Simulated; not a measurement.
`BC[SiH2]CF` + `O[SiH2]F` → `BO[SiH2]F` + `C[SiH2]CF`  (ligand exchange at a B–C bond)

Computed with an electronic-structure code on PBE0-D4/def2-TZVP structures; ΔE is electronic, products minus reactants. CCSD(T)/CBS is the MP2 limit (def2-TZVPP, def2-QZVPP) plus CCSD(T) − MP2 in def2-TZVPP, frozen cores. Functionals use def2-TZVPP. HSE06 is defined as in plane-wave codes. Each species was taken in one conformer, which may not be the lowest.

Q: Is it downhill or uphill in electronic energy at CCSD(T)/CBS, and by how much? (Best estimate.)

A: The calculation gave: Downhill: ΔE = -1.17 eV.

Q: What do these levels give: revPBE-D4, r2SCAN-D4, B97M-V, r2SCAN0-D4, HSE06-D4, CAM-B3LYP-D4, B2PLYP, BLYP, r2SCANh, CCSD/def2-SVP, HF/def2-QZVPP, SCS-MP2/def2-QZVPP? (Best estimate.)

A: Computed: revPBE-D4 -1.08, r2SCAN-D4 -1.15, B97M-V -1.18, r2SCAN0-D4 -1.16, HSE06-D4 -1.12, CAM-B3LYP-D4 -1.25, B2PLYP -1.23, BLYP -1.24, r2SCANh -1.16, CCSD/def2-SVP -1.37, HF/def2-QZVPP -1.36, SCS-MP2/def2-QZVPP -1.21 eV.

Largest T1 diagnostic among the species: 0.013.

At CCSD(T), def2-SVP lies −0.19 eV from the extrapolated value and def2-TZVPP −0.01 eV. In def2-TZVPP, CCSD(T) changes the Hartree–Fock value by +0.16 eV (the triples alone add +0.02 eV) and MP2 changes it by +0.18 eV.

Wall times of runs on species here (6 to 13 atoms): HSE06-D4/def2-TZVPP single point, 1.7 s on 2 threads; CCSD(T)/def2-TZVPP single point (4 runs), 16 s to 8.8 min each on 2 to 4 threads. They ran on Arm Neoverse V1 or Arm Neoverse V2 (where recorded). Some hosts were shared, and the program was a development build.
